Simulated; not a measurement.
Reactions of `BC(B)(C)F`.

Gas-phase electronic energies from the program, PBE0-D4/def2-TZVP geometries. CBS: MP2 limit from def2 TZ/QZ plus the TZ coupled-cluster correction, frozen cores. This one scheme is used for every species. For Ge, Se outer-core shells are correlated without core-valence functions, which leaves a few kJ/mol of doubt a bond. Scalar relativity is left out up to krypton. One conformer a species, not always the lowest. Close contacts that the SMILES don't draw, and that count in the energies: H···Al 1.92 Å in `B[S][Al]([F])[F]`.

```tsv
reaction	CCSD(T)/CBS(def2) (kJ/mol)
`BC(B)(C)F` + `[SiH3][SiH2][SeH]` → `B[Se][SiH2][SiH3]` + `BC(C)F`	-89
`BC(B)(C)F` + `N[SiH2]F` → `BN[SiH2]F` + `BC(C)F`	-129
`BC(B)(C)F` + `F[SiH3]` → `BF` + `BC(C)(F)[SiH3]`	-3
`BC(B)(C)F` + `[F][Al]([F])[SH]` → `B[S][Al]([F])[F]` + `BC(C)F`	?
`BC(B)(C)F` + `N=C=O` → `BN=C=O` + `BC(C)F`	-108
`BC(B)(C)F` + `C[CH](C)[GeH3]` → `B[CH](C)[GeH3]` + `BC(C)(C)F`	-35
`BC(B)(C)F` + `[CH3][AlH][O][SiH3]` → `B[O][AlH][CH3]` + `BC(C)(F)[SiH3]`	-22
`BC(B)(C)F` + `CC1=CS1` → `BC1=C(C)S1` + `BC(C)F`	?
`BC(B)(C)F` + `C[SiH2]S[SiH3]` → `BS[SiH2]C` + `BC(C)(F)[SiH3]`	?
`BC(B)(C)F` + `C1[SiH2]S1` → `BC1[SiH2]S1` + `BC(C)F`	-39
```

Fill in the missing values. (Estimate.)

The calculation gave: `BC(B)(C)F` + `[F][Al]([F])[SH]` → `B[S][Al]([F])[F]` + `BC(C)F`: -94.9 kJ/mol; `BC(B)(C)F` + `CC1=CS1` → `BC1=C(C)S1` + `BC(C)F`: -69.5 kJ/mol; `BC(B)(C)F` + `C[SiH2]S[SiH3]` → `BS[SiH2]C` + `BC(C)(F)[SiH3]`: -19.2 kJ/mol.

Largest T1 diagnostic: 0.018, for `BC1=C(C)S1`.

Wall times of runs on species here (4 to 14 atoms): PBE0-D4/def2-TZVP relaxation (24 runs), 1.9 s to 2.3 min each; PBE0-D4/def2-TZVP vibrational analysis (22 runs), 2.1 s to 12 min each. They ran on 2 to 4 threads of various AMD EPYC, Arm Neoverse and Intel Xeon processors (where recorded). Some hosts were shared, so the times are rough. The program was a development build.
